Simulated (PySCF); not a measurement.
PySCF input (M06-2X/def2-TZVPD):

```python
from pyscf import gto, scf, dft

mol = gto.M(
    atom='''
    Sn   -0.00000000   -0.00000000   -0.03464737
    H     0.00000000    0.00000000    1.73236848
    ''',
    basis='def2-tzvpd',
    ecp='def2-tzvp',
    charge=2,
    spin=1,
    symmetry='C2v',
    verbose=4,
)

mf = dft.UKS(mol, xc='m062x').density_fit(auxbasis='def2-universal-jkfit')
mf.grids.level = 4
mf.conv_tol = 1e-9
mf.max_cycle = 100
mf.max_memory = 1500
mf.kernel()
if not mf.converged:
    mf = mf.newton()
    mf.kernel(mf.make_rdm1())
mf.analyze()
```

Output:

```
ECP def2-tzvp not found for  H
PySCF version 2.14.0

[INPUT] verbose = 4
[INPUT] num. atoms = 2
[INPUT] num. electrons = 21
[INPUT] charge = 2
[INPUT] spin (= nelec alpha-beta = 2S) = 1
[INPUT] symmetry C2v subgroup None
[INPUT] Mole.unit = angstrom
[INPUT] Symbol           X                Y                Z      unit          X                Y                Z       unit  Magmom
[INPUT]  1 Sn     0.000000000000   0.000000000000  -0.034647370000 AA    0.000000000000   0.000000000000  -0.065474040236 Bohr   0.0
[INPUT]  2 H      0.000000000000   0.000000000000   1.732368480000 AA    0.000000000000   0.000000000000   3.273701974029 Bohr   0.0

nuclear repulsion = 6.58845173360499
point group symmetry = Coov, use subgroup C2v
symmetry origin: [ 0.00000000e+00  0.00000000e+00 -7.41069062e-10]
symmetry axis x: [1. 0. 0.]
symmetry axis y: [0. 1. 0.]
symmetry axis z: [0. 0. 1.]
num. orbitals of irrep A1 = 29
num. orbitals of irrep A2 = 6
num. orbitals of irrep B1 = 15
num. orbitals of irrep B2 = 15
number of shells = 23
number of NR pGTOs = 108
number of NR cGTOs = 65
basis = def2-tzvpd
ecp = def2-tzvp

******** <class 'pyscf.df.df_jk.DFSymAdaptedUKS'> ********
method = DFSymAdaptedUKS
initial guess = minao
damping factor = 0
level_shift factor = 0
DIIS = <class 'pyscf.scf.diis.CDIIS'>
diis_start_cycle = 1
diis_space = 8
diis_damp = 0
SCF conv_tol = 1e-09
SCF conv_tol_grad = None
SCF max_cycles = 100
direct_scf = False
number electrons alpha = 11  beta = 10
XC library pyscf.dft.libxc version 7.1.2
    S. Lehtola, C. Steigemann, M. J. T. Oliveira, and M. A. L. Marques,  SoftwareX 7, 1–5 (2018)
XC functionals = m062x
    Y. Zhao and D. G. Truhlar,  Theor. Chem. Acc. 120, 215 (2008)
    Y. Zhao and D. G. Truhlar,  Theor. Chem. Acc. 120, 215 (2008)
radial grids:
    Treutler-Ahlrichs [JCP 102, 346 (1995); DOI:10.1063/1.469408] (M4) radial grids

becke partition: Becke, JCP 88, 2547 (1988); DOI:10.1063/1.454033
pruning grids: <function nwchem_prune>
grids dens level: 4
symmetrized grids: C2v
atomic radii adjust function: <function treutler_atomic_radii_adjust>
small_rho_cutoff = 0
Freeze 0 electrons in irreps []
    21 free electrons in irreps A1 A2 B1 B2
[...]
beta  HOMO (A1) = -1.03480238963841  LUMO (A1) = -0.677777830534377
  HOMO = -0.89481811495  LUMO = -0.677777830534  gap/eV = 5.90597
Extra cycle  E= -213.919412528349  delta_E= -2.33e-12  |g|= 6.92e-07  |ddm|= 4.61e-06
converged SCF energy = -213.919412528349  <S^2> = 0.76315966  2S+1 = 2.0131166
**** SCF Summaries ****
Total Energy =                        -213.919412528348914
Nuclear Repulsion Energy =               6.588451733604993
One-electron Energy =                 -375.811966560359906
Two-electron Energy =                  155.304102298406008
Two-electron Coulomb Energy =          173.136992158170074
DFT Exchange-Correlation Energy =      -17.832889859764052
HOMO-LUMO gap [eV] =                     5.905966961123586
Wave-function symmetry = A1
alpha occupancy for each irrep:     A1   A2   B1   B2
                                     6    1    2    2
beta  occupancy for each irrep:     A1   A2   B1   B2
                                     5    1    2    2
**** MO energy ****
alpha MO #1 (A1 #1), energy= -5.95005545480803 occ= 1
alpha MO #2 (B1 #1), energy= -4.26363880946651 occ= 1
alpha MO #3 (B2 #1), energy= -4.26363880946653 occ= 1
alpha MO #4 (A1 #2), energy= -4.2576423941825 occ= 1
alpha MO #5 (A1 #3), energy= -1.77231967150997 occ= 1
alpha MO #6 (A2 #1), energy= -1.77231957523304 occ= 1
alpha MO #7 (A1 #4), energy= -1.77017220366022 occ= 1
alpha MO #8 (B1 #2), energy= -1.76660465595269 occ= 1
alpha MO #9 (B2 #2), energy= -1.76660465595269 occ= 1
alpha MO #10 (A1 #5), energy= -1.08919251502214 occ= 1
alpha MO #11 (A1 #6), energy= -0.894818114949981 occ= 1
alpha MO #12 (B1 #3), energy= -0.577931342528378 occ= 0
alpha MO #13 (B2 #3), energy= -0.577931342528379 occ= 0
alpha MO #14 (A1 #7), energy= -0.437404755375404 occ= 0
alpha MO #15 (A1 #8), energy= -0.3125781384295 occ= 0
alpha MO #16 (B1 #4), energy= -0.291869837929087 occ= 0
alpha MO #17 (B2 #4), energy= -0.291869837929086 occ= 0
alpha MO #18 (A1 #9), energy= -0.276038554797813 occ= 0
alpha MO #19 (A2 #2), energy= -0.275890337638112 occ= 0
alpha MO #20 (A1 #10), energy= -0.251278012413357 occ= 0
alpha MO #21 (B1 #5), energy= -0.234062638784311 occ= 0
alpha MO #22 (B2 #5), energy= -0.234062638784311 occ= 0
alpha MO #23 (A1 #11), energy= -0.19841561283103 occ= 0
alpha MO #24 (B1 #6), energy= -0.132327504400582 occ= 0
alpha MO #25 (B2 #6), energy= -0.132327504400583 occ= 0
alpha MO #26 (A1 #12), energy= -0.105774824872075 occ= 0
alpha MO #27 (A1 #13), energy= -0.0987821789645817 occ= 0
alpha MO #28 (A2 #3), energy= -0.098256397456981 occ= 0
alpha MO #29 (B1 #7), energy= -0.0875982178310455 occ= 0
alpha MO #30 (B2 #7), energy= -0.0875982178310544 occ= 0
alpha MO #31 (A1 #14), energy= -0.0524236617550455 occ= 0
alpha MO #32 (A1 #15), energy= 0.0150119288760271 occ= 0
alpha MO #33 (A1 #16), energy= 0.0792907376785639 occ= 0
alpha MO #34 (B1 #8), energy= 0.225188416176842 occ= 0
alpha MO #35 (B2 #8), energy= 0.225188416176845 occ= 0
alpha MO #36 (A2 #4), energy= 0.225454433230226 occ= 0
alpha MO #37 (A1 #17), energy= 0.225456443349513 occ= 0
alpha MO #38 (B1 #9), energy= 0.264931659051482 occ= 0
alpha MO #39 (B2 #9), energy= 0.264931659051482 occ= 0
alpha MO #40 (B1 #10), energy= 0.28848249374793 occ= 0
alpha MO #41 (B2 #10), energy= 0.288482493747927 occ= 0
alpha MO #42 (A1 #18), energy= 0.356664773429928 occ= 0
alpha MO #43 (A1 #19), energy= 0.516888829670032 occ= 0
alpha MO #44 (A1 #20), energy= 0.711805019978136 occ= 0
alpha MO #45 (A2 #5), energy= 0.711885688416111 occ= 0
alpha MO #46 (B1 #11), energy= 0.714875568506131 occ= 0
alpha MO #47 (B2 #11), energy= 0.714875568506139 occ= 0
alpha MO #48 (A1 #21), energy= 0.723857073050115 occ= 0
alpha MO #49 (B1 #12), energy= 1.17395516986742 occ= 0
alpha MO #50 (B2 #12), energy= 1.17395516986742 occ= 0
alpha MO #51 (A1 #22), energy= 1.587728771632 occ= 0
alpha MO #52 (B1 #13), energy= 1.69834340412276 occ= 0
alpha MO #53 (B2 #13), energy= 1.69834340412277 occ= 0
alpha MO #54 (A2 #6), energy= 1.70546479595156 occ= 0
alpha MO #55 (A1 #23), energy= 1.70546534443814 occ= 0
alpha MO #56 (B1 #14), energy= 1.7857280437563 occ= 0
alpha MO #57 (B2 #14), energy= 1.78572804375629 occ= 0
alpha MO #58 (A1 #24), energy= 1.81766299247927 occ= 0
alpha MO #59 (A1 #25), energy= 2.09574376230369 occ= 0
alpha MO #60 (A1 #26), energy= 2.6040516934599 occ= 0
alpha MO #61 (A1 #27), energy= 35.4373568292416 occ= 0
alpha MO #62 (B1 #15), energy= 36.0886431575016 occ= 0
alpha MO #63 (B2 #15), energy= 36.0886431575017 occ= 0
alpha MO #64 (A1 #28), energy= 36.285256460487 occ= 0
alpha MO #65 (A1 #29), energy= 112.404295811421 occ= 0
beta  MO #1 (A1 #1), energy= -5.94727107259368 occ= 1
beta  MO #2 (B1 #1), energy= -4.26220802790495 occ= 1
beta  MO #3 (B2 #1), energy= -4.26220802790496 occ= 1
beta  MO #4 (A1 #2), energy= -4.25313885303043 occ= 1
beta  MO #5 (A1 #3), energy= -1.77060765448678 occ= 1
beta  MO #6 (A2 #1), energy= -1.77060755934861 occ= 1
beta  MO #7 (B1 #2), energy= -1.76287395225645 occ= 1
beta  MO #8 (B2 #2), energy= -1.76287395225646 occ= 1
beta  MO #9 (A1 #4), energy= -1.76284874652881 occ= 1
beta  MO #10 (A1 #5), energy= -1.03480238963841 occ= 1
beta  MO #11 (A1 #6), energy= -0.677777830534377 occ= 0
beta  MO #12 (B1 #3), energy= -0.579685285464616 occ= 0
beta  MO #13 (B2 #3), energy= -0.579685285464616 occ= 0
beta  MO #14 (A1 #7), energy= -0.41627345071451 occ= 0
beta  MO #15 (A1 #8), energy= -0.31329139594807 occ= 0
beta  MO #16 (B1 #4), energy= -0.308902308064222 occ= 0
beta  MO #17 (B2 #4), energy= -0.308902308064224 occ= 0
beta  MO #18 (A2 #2), energy= -0.286813534980731 occ= 0
beta  MO #19 (A1 #9), energy= -0.286813326666095 occ= 0
beta  MO #20 (A1 #10), energy= -0.243993310431406 occ= 0
beta  MO #21 (B1 #5), energy= -0.230897533563182 occ= 0
beta  MO #22 (B2 #5), energy= -0.230897533563179 occ= 0
beta  MO #23 (A1 #11), energy= -0.185794204299071 occ= 0
beta  MO #24 (B1 #6), energy= -0.141113736261466 occ= 0
beta  MO #25 (B2 #6), energy= -0.141113736261464 occ= 0
beta  MO #26 (A1 #12), energy= -0.115925519043171 occ= 0
beta  MO #27 (A2 #3), energy= -0.0989697418864306 occ= 0
beta  MO #28 (A1 #13), energy= -0.0989679212486054 occ= 0
beta  MO #29 (B1 #7), energy= -0.0969172228017623 occ= 0
beta  MO #30 (B2 #7), energy= -0.0969172228017587 occ= 0
beta  MO #31 (A1 #14), energy= -0.0642774727346689 occ= 0
beta  MO #32 (A1 #15), energy= 0.0140502376817988 occ= 0
beta  MO #33 (A1 #16), energy= 0.0637641749559243 occ= 0
beta  MO #34 (A1 #17), energy= 0.216861173790465 occ= 0
beta  MO #35 (A2 #4), energy= 0.216862785192239 occ= 0
beta  MO #36 (B1 #8), energy= 0.218293553032578 occ= 0
beta  MO #37 (B2 #8), energy= 0.218293553032576 occ= 0
[...]
```

This state (charge 2, doublet) is run at the relaxed geometry of the species with charge 1 and multiplicity 1.
